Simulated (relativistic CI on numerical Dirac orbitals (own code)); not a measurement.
# Radial parameters of Rf62+

Computed by Dirac-Coulomb-Breit CI, KLI orbitals optimised for each configuration, model QED, unscaled Slater integrals (own radial code, finite nucleus).

Slater integrals F^k, G^k are unscaled and averaged over j, outside the closed core [Ar] 3d10; ζ comes from projecting the Hamiltonian with its Breit term on Σ l·s of the shell.

- 4s2 4p6 4d6: F^2(4d,4d) = 379540, F^4(4d,4d) = 258490, ζ(4d) = 344920 cm⁻¹; <r>(4d) = 0.2614, <r^2>(4d) = 0.07836 (bohr units).
- 4s2 4p6 4d5 4f: F^2(4d,4d) = 379360, F^4(4d,4d) = 258370, ζ(4d) = 344620, F^2(4d,4f) = 384570, F^4(4d,4f) = 248730, G^1(4d,4f) = 367610, G^3(4d,4f) = 261260, G^5(4d,4f) = 194360, ζ(4f) = 76041 cm⁻¹; <r>(4d) = 0.2616, <r^2>(4d) = 0.07846, <r>(4f) = 0.239, <r^2>(4f) = 0.06436 (bohr units).
- 4s2 4p5 4d7: ζ(4p) = 3.0859e+06, F^2(4d,4d) = 379490, F^4(4d,4d) = 258460, F^2(4p,4d) = 378980, G^1(4p,4d) = 464110, G^3(4p,4d) = 297490, ζ(4d) = 344240 cm⁻¹; <r>(4p) = 0.2595, <r^2>(4p) = 0.07679, <r>(4d) = 0.2615, <r^2>(4d) = 0.07838 (bohr units).

**Question.** Give the Racah parameters of the d shell in 4s2 4p6 4d6.

**Answer.** B = F²/49 − 5F⁴/441 = 4815 cm⁻¹ and C = 35F⁴/441 = 20515 cm⁻¹.

Averages of the first 10 configurations, taken without configuration mixing, which lowers the lowest level and can move excited configurations by several eV; other configurations of the list can lie among them:

```
 Configuration  Parity  States  Average energy above the lowest level (eV)
   4s2 4p6 4d6    even     210                                       177.7
4s2 4p6 4d5 4f     odd    3528                                       580.2
   4s2 4p5 4d7     odd     720                                       738.9
   4s2 4p4 4d8    even     675                                      1305.2
    4s 4p6 4d7    even     240                                      1333.2
 4s 4p6 4d6 4f     odd    5880                                      1731.9
       4p6 4d8    even      45                                      2496.3
4s2 4p6 4d5 5s    even     504                                      1358.8
    4s 4p5 4d8     odd     540                                      1892.0
4s2 4p6 4d5 5d    even    2520                                      1876.0
```

The run behind this took 3 s on one thread (processor not recorded).
